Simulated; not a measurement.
One change: `O[SiH](S)I` becomes `CO[SiH](O)S`.

PBE0-D4/def2-TZVP geometries, multiplicity 1. Each molecule was computed in one conformer, which needn't be the lowest.

Elements past krypton have def2 core potentials.  Spin–orbit coupling is left out; it splits and shifts lone-pair levels of the heavy atoms by tenths of an eV.

```
                                        property  `O[SiH](S)I`
           LUMO energy (ωB97M-V/def2-TZVPP) / eV          1.08
               LUMO energy (PBE/def2-TZVPP) / eV         -1.66
size of the dipole moment (B3LYP/def2-TZVPP) / D          0.85
               HOMO energy (PBE/def2-TZVPP) / eV         -6.53
              LUMO energy (PBE0/def2-TZVPP) / eV         -0.81
              HOMO energy (PBE0/def2-TZVPP) / eV         -7.71
```

Give the same properties after the change, and the shifts. (Estimate.)

The program gave:
| property | `CO[SiH](O)S` | shift |
| --- | --- | --- |
| LUMO energy (ωB97M-V/def2-TZVPP) / eV | 2.26 | 1.18 |
| LUMO energy (PBE/def2-TZVPP) / eV | -0.48 | 1.18 |
| size of the dipole moment (B3LYP/def2-TZVPP) / D | 2.11 | 1.26 |
| HOMO energy (PBE/def2-TZVPP) / eV | -6.37 | 0.16 |
| LUMO energy (PBE0/def2-TZVPP) / eV | 0.48 | 1.29 |
| HOMO energy (PBE0/def2-TZVPP) / eV | -7.63 | 0.08 |

With PBE0 the HOMO rises by 0.08 eV and the LUMO rises by 1.29 eV, so the gap widens by about 1.21 eV. PBE moves the HOMO by 0.16 eV and ωB97M-V by -0.03 eV. Dipoles are sizes alone; their direction can turn.

Positive LUMOs are unbound, so they and the gaps depend on the basis.

B3LYP here is the variant with VWN-RPA as its local correlation; programs differ in this.

Wall-clock times of runs on species here (7 to 11 atoms): PBE0-D4/def2-TZVPP single point (2 runs), 1.8 to 3.6 s each; B97M-V/def2-TZVPP single point, 4 s; wB97M-V/def2-TZVPP single point (2 runs), 5.5 to 14 s each; PBE0-D4/def2-TZVP vibrational analysis, 61 s; PBE0-D4/def2-TZVP relaxation (2 runs), 21 s to 2.1 min each. They ran on 4 threads of Arm Neoverse V1 or Intel Xeon Platinum 8488C. The hosts were shared, so the times are rough. The program was a development build.
